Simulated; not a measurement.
Reactions of CH5AlBClO (`O[B]([AlH2])CCl`).

Calculated with an electronic-structure code (gas phase, PBE0-D4/def2-TZVP geometries, no zero-point term in ΔE). CCSD(T)/CBS adds triple-zeta CCSD(T) − MP2 to the extrapolated MP2 energy (def2 sets, frozen cores). This one scheme is used for every species. Double bonds are as drawn, so ΔE can hold a change between cis and trans. DFT in def2-TZVPP. Elements past krypton have def2 core potentials. For I, Te outer-core shells are correlated without core-valence functions, which leaves a few kJ/mol of doubt a bond. Each species was taken in one conformer, which may not be the lowest. Close contacts that the SMILES don't draw, and that count in the energies: Cl···Al 2.60 Å in `O[B]([AlH2])CCl`; Al···F 2.08 Å in `C=C(F)[SiH2][O][AlH2]`.

```csv
reaction,B2PLYP (kJ/mol),PBE-D4 (kJ/mol),CCSD(T)/CBS(def2) (kJ/mol)
`O[B]([AlH2])CCl` + `[SiH3][TeH]` → `[SiH3][Te]CCl` + `O[BH][AlH2]`,75,81,74
`O[B]([AlH2])CCl` + HI → `[AlH2][I]` + `OBCCl`,-195,-174,-192
`O[B]([AlH2])CCl` + `C=C(F)[SiH2]O` → `C=C(F)[SiH2][O][AlH2]` + `OBCCl`,-221,-190,-218
`O[B]([AlH2])CCl` + `CCOC(=O)CC` → `CCOC(=O)CCCCl` + `O[BH][AlH2]`,57,65,57
`O[B]([AlH2])CCl` + `NB(O)F` → `OB(F)[NH][AlH2]` + `OBCCl`,-143,-118,-135
`O[B]([AlH2])CCl` + `[CH3][AlH2]` → `[AlH2][CH2][AlH2]` + `OBCCl`,-61,-47,-58
`O[B]([AlH2])CCl` + `CCNC` → `CC[N](C)[AlH2]` + `OBCCl`,-129,-112,-124
`O[B]([AlH2])CCl` + `O/C=N/[SiH3]` → `[AlH2][O]/C=N\[SiH3]` + `OBCCl`,-159,-129,-150
```

Largest T1 diagnostic: 0.015, for `[AlH2][O]/C=N\[SiH3]`.

Wall times of runs on species here (2 to 20 atoms): PBE-D4/def2-TZVPP single point (19 runs), 0.4 to 8.5 s each on 2 to 4 threads, plus one NVIDIA H100 GPU for 2 of the runs; PBE0-D4/def2-TZVP vibrational analysis (13 runs), 3.6 s to 3 min each on 2 to 4 threads. They ran on various AMD EPYC, Arm Neoverse and Intel Xeon processors (where recorded). Some hosts and some GPUs were shared, and the program was a development build.
